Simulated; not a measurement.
The numbers below are computed, except where a source is named.
Mc, 115 electrons, occupied as [Rn] 5f14 6d10 7s2 7p3 (a chosen configuration; the ground configuration is not known).

Level of theory: scalar-relativistic Kohn-Sham, PBE, spin-polarised, spherical densities, finite nucleus; open shells are filled with parallel spins first (spin-orbit coupling, left out, can overturn this in heavy ions); Fermi nuclear charge, rms radius 6.1 fm (estimated from 0.836 A^(1/3) + 0.57 fm) (a radial shooting solver on a logarithmic mesh with Libxc functionals).

Energy parts (hartree):
total: -50426.5800
kinetic: 68430.8867
electron-nucleus: -135893.3489
Hartree: 17754.5268
exchange-correlation: -718.6445

Orbitals (lengths in bohr, moments of r in powers of bohr; <r^-3> diverges for s and p1/2):
orbital  occ.  eigenvalue (hartree)      <r^2>   <1/r>  <r^-3>
1s up       1             -7601.715  0.0001275   201.2       -
1s down     1             -7601.714  0.0001275   201.2       -
2s up       1             -1568.983   0.001846   47.48       -
2s down     1             -1568.983   0.001846   47.48       -
2p up       3             -1154.626   0.001988   32.56  132400
2p down     3             -1154.626   0.001988   32.56  132400
3s up       1             -423.4813    0.01210   16.76       -
3s down     1             -423.4808    0.01210   16.76       -
3p up       3             -313.3866    0.01490   12.76   35270
3p down     3             -313.3862    0.01490   12.76   35270
3d up       5             -250.3189    0.01282   11.41    2963
3d down     5             -250.3186    0.01282   11.41    2963
4s up       1             -122.7883    0.05397   7.304       -
4s down     1             -122.7877    0.05397   7.304       -
4p up       3             -87.21652    0.06975   5.822   10360
4p down     3             -87.21592    0.06975   5.822   10360
4d up       5             -63.25440    0.07538   5.189   824.2
4d down     5             -63.25379    0.07538   5.189   824.2
4f up       7             -41.52250    0.06765   4.818   193.4
4f down     7             -41.52191    0.06765   4.818   193.4
5s up       1             -32.85087     0.2061   3.470       -
5s down     1             -32.84976     0.2061   3.470       -
5p up       3             -20.93271     0.2809   2.796    3022
5p down     3             -20.93171     0.2809   2.796    3022
5d up       5             -12.11212     0.3576   2.393   214.5
5d down     5             -12.11083     0.3576   2.393   214.5
5f up       7              -4.10645     0.4972   1.973   38.17
5f down     7              -4.10465     0.4972   1.973   38.18
6s up       1              -6.47655     0.8260   1.605       -
6s down     1              -6.47358     0.8261   1.605       -
6p up       3              -3.14850      1.297   1.229   649.8
6p down     3              -3.14602      1.295   1.229   650.0
6d up       5              -0.79627      2.502  0.8771   29.41
6d down     5              -0.78354      2.435  0.8859   30.05
7s up       1              -0.68934      4.818  0.6202       -
7s down     1              -0.64884      4.666  0.6325       -
7p up       3              -0.17605      12.02  0.3865   52.39
7p down     0              -0.11313      12.19  0.3879   53.88

The highest occupied level is 7p up at -4.790 eV. The spin density at the nucleus is -174.9 e/bohr^3 (1s -4.7, 2s 2.4, 3s 1.3, 4s 0.2, 5s 1.3, 6s 2.7, 7s -178.2). The electron density at the nucleus is 5.385e+07 e/bohr^3 (large components only).

Timing: the calculation behind this took 0.41 s on one thread (processor not recorded).
